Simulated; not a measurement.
The gradient vanishes at this geometry of [BH3]+.

```xyz
4

B     -0.1665    -0.1548     0.1561
H     -1.1889     0.0460    -0.4742
H      0.6787    -0.5208     0.9530
H      0.6767     0.6296    -0.6348
```
Charge +1, spin multiplicity 2.

Problem. A frequency calculation with PBE/cc-pVDZ, unrestricted follows. What does it show?

Solution. First-order saddle, 559i cm⁻¹. Vibrational wavenumbers (cm⁻¹): 559i, 842, 911, 1393, 2448, 2651. The lowest imaginary mode moves mainly H4, H2, H3. Stepping along it and relaxing lowers the energy by 3.02 kcal/mol: the long B1–H4 bond shortens and the ion passes to its other Jahn–Teller form (that point against this one: B–H 1.19/1.30 against 1.22/1.40 Å; sorted bond angles differing by up to 48°), and the point group is again C2v (minimum). At the final point <S²> = 0.75.
